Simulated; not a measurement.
Geometry (Å), basis cc-pwCVTZ:
```xyz
5

C     -1.10028     0.11721     0.11356
N      0.21722    -0.02314    -0.02242
C      1.38592    -0.14764    -0.14304
H     -1.62896    -0.53963     0.78765
H     -1.60541     0.88419    -0.45384
```

Output of a run of the program:

```
WARN dft: RAYON_NUM_THREADS=1 ignored (pool sized by the plan → 1); use --threads N
Functional definition: HF
integrals: 0.66 GiB planned
925 factors; integrals over basis functions are off by at most 1.3e-3 eV
mean field: 0.42 GiB planned
mean field evaluation 1: about -3571.7076 eV, gradient 1.5e1 eV
mean field evaluation 2: about -3571.7117 eV, gradient 1.5e1 eV
mean field evaluation 4: about -3573.2294 eV, gradient 3.5e0 eV
mean field evaluation 8: about -3573.3477 eV, gradient 4.2e-1 eV
mean field evaluation 16: about -3573.3583 eV, gradient 1.3e-6 eV
mean field evaluation 32: about -3569.3502 eV, gradient 1.8e-1 eV
mean field evaluation 64: about -3567.0436 eV, gradient 1.6e1 eV
mean field -3573.35828094 eV, -131.3184947152 hartree, gradient 1.3e-6 eV, S^2 0.831046; 1 other end points of the search recorded, 0 dependent functions left out
3 core orbitals not correlated
reference -3573.35828094 eV, -131.3184947152 hartree; 8, 7 occupied and 146, 147 virtual orbitals, 925 factors
second order -12.74294570 eV of doubles, -0.00000000 eV of singles
coupled cluster: 1.32 GiB planned
cycle   1  -12.82341074 eV  change   -8.0e-2 eV  update   9.5e-2
cycle   2  -13.24950725 eV  change   -4.3e-1 eV  update   3.4e-2
cycle   3  -13.37350588 eV  change   -1.2e-1 eV  update   2.1e-2
cycle   4  -13.37316807 eV  change    3.4e-4 eV  update   8.0e-3
cycle   5  -13.37482086 eV  change   -1.7e-3 eV  update   3.5e-3
cycle   6  -13.37542936 eV  change   -6.1e-4 eV  update   1.1e-3
cycle   7  -13.37538656 eV  change    4.3e-5 eV  update   3.6e-4
cycle   8  -13.37553490 eV  change   -1.5e-4 eV  update   1.5e-4
cycle   9  -13.37553531 eV  change   -4.1e-7 eV  update   6.2e-5
cycle  10  -13.37550872 eV  change    2.7e-5 eV  update   2.5e-5
cycle  11  -13.37553523 eV  change   -2.7e-5 eV  update   1.1e-5
cycle  12  -13.37553152 eV  change    3.7e-6 eV  update   5.1e-6
coupled cluster: 1.32 GiB planned
perturbative correction -0.65538496 eV, -0.0240849530 hartree
Total energy: -3587.38919741 eV, -131.8341213852 hartree
```

Task: Write an input that produces this run.

Result: One answer among several that fit: 
```yaml
crystal:
  periodic: [false, false, false]
  atoms:
    - {symbol: C, position_ang: [-1.10027630, 0.11721448, 0.11355646]}
    - {symbol: N, position_ang: [0.21721531, -0.02314035, -0.02241819]}
    - {symbol: C, position_ang: [1.38591868, -0.14764449, -0.14303682]}
    - {symbol: H, position_ang: [-1.62895613, -0.53962820, 0.78765224]}
    - {symbol: H, position_ang: [-1.60540531, 0.88419074, -0.45384278]}
basis:
  gaussian:
    orbitals: cc-pwCVTZ.json
magnetization: {spin_polarized: true, initial_magnetization: 1}
correlation: {method: ccsd_t, electrons: outside_noble_gas}
``` A basis named .json is the Basis Set Exchange file of that set.

Keys are those of the program.
